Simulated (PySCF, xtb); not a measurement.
Al(Cl)(OH)2(NH3) (AlClH5NO2), SMILES N.[OH][Al]([OH])[Cl] (of its parts, which are bonded in the computed structure), neutral, multiplicity 1.

GFN2-xTB in xtb at its own geometry gives an orbital gap of 7.18 eV and a dipole moment of 5.53 D.

Geometry optimised at r2SCAN-D4/def2-SVP. The structure was generated by enumeration; whether it is a known compound was not checked. The values are those of a single conformer.

Task: What does B3LYP/def2-TZVP (PySCF) give? (An estimate is asked for; the answer gives what the named calculation found.)

Result: gap 7.14 eV (levels -7.57 and -0.43 eV), dipole 3.55 D.
